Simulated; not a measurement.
**Two structures, one formula**

The two ends of one reaction step of C2H8BFO, singlet (PBE0-D4/def2-TZVP).

A:

```json
{"atom": "B1", "x (Å)": "-0.0414", "y (Å)": "0.1024", "z (Å)": "-0.2076"}
{"atom": "O2", "x (Å)": "1.0053", "y (Å)": "0.6992", "z (Å)": "0.4591"}
{"atom": "C3", "x (Å)": "-0.7687", "y (Å)": "-1.0632", "z (Å)": "0.5358"}
{"atom": "C4", "x (Å)": "-0.4447", "y (Å)": "0.6039", "z (Å)": "-1.6382"}
{"atom": "H5", "x (Å)": "1.5763", "y (Å)": "0.2284", "z (Å)": "1.9548"}
{"atom": "F6", "x (Å)": "1.8730", "y (Å)": "-0.0712", "z (Å)": "2.7958"}
{"atom": "H7", "x (Å)": "1.4136", "y (Å)": "1.4287", "z (Å)": "-0.0144"}
{"atom": "H8", "x (Å)": "-1.0254", "y (Å)": "-1.8821", "z (Å)": "-0.1414"}
{"atom": "H9", "x (Å)": "-1.7233", "y (Å)": "-0.6877", "z (Å)": "0.9255"}
{"atom": "H10", "x (Å)": "-0.2046", "y (Å)": "-1.4590", "z (Å)": "1.3821"}
{"atom": "H11", "x (Å)": "-0.1211", "y (Å)": "-0.1383", "z (Å)": "-2.3780"}
{"atom": "H12", "x (Å)": "-0.0084", "y (Å)": "1.5644", "z (Å)": "-1.9276"}
{"atom": "H13", "x (Å)": "-1.5305", "y (Å)": "0.6742", "z (Å)": "-1.7459"}
```

B:

```xyz
13
angstrom
B -0.1551 0.2400 0.2910
O 1.6822 -0.0855 0.0451
C -0.6689 -1.2193 0.6293
C -0.5136 0.9468 -1.0800
H 1.9913 -0.4121 0.8983
F -0.0459 1.0873 1.3747
H 2.0756 0.7885 -0.0623
H -0.5010 -1.9275 -0.1856
H -1.7496 -1.1828 0.8046
H -0.2235 -1.6293 1.5423
H -0.3406 0.3040 -1.9465
H 0.0279 1.8869 -1.2320
H -1.5786 1.2030 -1.0789
```

Basis: def2-TZVPP; cores frozen in the correlated methods. B3LYP uses VWN-RPA correlation.

**Question.** Which structure is lower at CCSD(T), and by how much? (To be estimated.)

**Answer.** By the calculation: A, by 3.8 kJ/mol (electronic energy, against the other); a gap this small isn't resolved in one triple-zeta basis. By their contacts, A is a complex of C₂H₇BO ([CH3][B]([CH3])[OH]) + HF and B is a complex of C₂H₆BF ([CH3][B]([CH3])[F]) + H₂O.

All methods give the same order:

| method | E(B) − E(A) (kJ/mol) |
| --- | --- |
| SPW92 | 1.5 |
| PBE-D4 | 9.7 |
| BLYP-D4 | 14.0 |
| r2SCAN-D4 | 2.0 |
| B97M-V | 2.9 |
| PBE0-D4 | 8.5 |
| B3LYP-D4 | 12.7 |
| r2SCAN0-D4 | 3.2 |
| BHLYP-D4 | 10.1 |
| CAM-B3LYP-D4 | 9.6 |
| wB97X-V | 3.9 |
| wB97M-V | 2.1 |
| B2PLYP | 11.1 |
| PBE-QIDH | 6.0 |
| RPA on PBE | 0.7 |
| HF | 15.2 |
| MP2 | 5.5 |
| CCSD | 5.4 |
| CCSD(T) | 3.8 |

No T1 diagnostic of these runs exceeds 0.011.

Labels in which every atom is bracketed show which atoms are joined, not bond orders.

For scale, one of the runs: CCSD(T)/def2-TZVPP, 267 basis functions, launched by `dft run in.yaml --threads 8 --pin off --events-out ev --progress --plain --max-ram 19148MiB`. Time: 2.1 min of wall clock on 8 CPU threads of an Arm Neoverse V1; the host was shared. Peak host memory: 7.3 GiB.
